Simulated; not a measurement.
The numbers below are computed, except where a source is named.
All-electron atom: Sc II in [Ar] 3d1 4s1.

Level of theory: scalar-relativistic Kohn-Sham, LDA (Slater exchange, Perdew-Wang correlation), spin-unpolarised, spherical densities, point nucleus (a radial shooting solver on a logarithmic mesh with Libxc functionals).

Energy parts (eV):
part                      energy
total                 -20736.719
kinetic                20882.153
electron-nucleus      -49172.201
Hartree                 8558.280
exchange-correlation   -1004.952

Orbitals (lengths in bohr, moments of r in powers of bohr; <r^-3> diverges for s and p1/2; r(max) is where P^2 peaks):
orbital  occ.  eigenvalue (eV)  <r^-3>   r(max)
1s          2        -4392.348       -  0.04791
2s          2        -480.0436       -   0.2843
2p          6        -395.1236   223.1   0.2322
3s          2         -61.7950       -   0.9264
3p          6         -40.6389   25.05   0.9666
3d          1         -10.2293   1.502    1.088
4s          1          -9.9532       -    2.895

The highest occupied level is 4s at -9.953 eV. For comparison, the ionisation energy in NIST's Atomic Spectra Database is 12.800 eV (measured). In exact Kohn-Sham theory the highest level is minus the ionisation energy, but local and semilocal functionals leave it too shallow, through self-interaction and a potential that decays too fast; potentials with the right tail come closer.

Beside tabulated values, note that spin-unpolarised runs miss the spin-polarisation part of the exchange energy of open shells.

Time and hardware: the calculation behind this took 0.07 s on one thread (processor not recorded).
